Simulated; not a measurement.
Values are calculated unless marked as measured or tabulated.
Species: Lu+. Configuration: [Xe] 4f14 6s2. Code: a radial shooting solver on a logarithmic mesh with Libxc functionals. Model: Dirac Kohn-Sham, BP86, spin-unpolarised, spherical densities, point nucleus.

Unscreened Slater integrals over Kohn-Sham orbitals (eV). Large and small components are both included.

\begin{tabular}{lr}
integral & value \\ \hline
F0(6s1/2,6s1/2) & 7.5363 \\
F0(6s1/2,4f7/2) & 9.8247 \\
G3(6s1/2,4f7/2) & 0.34188 \\
F0(6s1/2,4f5/2) & 9.8361 \\
G3(6s1/2,4f5/2) & 0.33046 \\
F0(6s1/2,5p3/2) & 9.3184 \\
G1(6s1/2,5p3/2) & 0.81755 \\
F0(4f7/2,4f7/2) & 35.085 \\
F2(4f7/2,4f7/2) & 16.396 \\
F4(4f7/2,4f7/2) & 10.235 \\
F6(4f7/2,4f7/2) & 7.3488 \\
F0(4f7/2,4f5/2) & 35.426 \\
F2(4f7/2,4f5/2) & 16.575 \\
F4(4f7/2,4f5/2) & 10.350 \\
G2(4f7/2,4f5/2) & 16.523 \\
G4(4f7/2,4f5/2) & 10.319 \\
G6(4f7/2,4f5/2) & 7.4110 \\
F0(4f7/2,5p3/2) & 20.967 \\
F2(4f7/2,5p3/2) & 6.8309 \\
G2(4f7/2,5p3/2) & 3.4595 \\
G4(4f7/2,5p3/2) & 2.6647 \\
F0(4f5/2,4f5/2) & 35.774 \\
F2(4f5/2,4f5/2) & 16.761 \\
F4(4f5/2,4f5/2) & 10.471 \\
F0(4f5/2,5p3/2) & 21.045 \\
F2(4f5/2,5p3/2) & 6.7567 \\
G2(4f5/2,5p3/2) & 3.3435 \\
G4(4f5/2,5p3/2) & 2.5895 \\
F0(5p3/2,5p3/2) & 17.284 \\
F2(5p3/2,5p3/2) & 9.2703 \\
\end{tabular}

Run time: the calculation behind this took 0.21 s (wall time) on one thread (processor not recorded).
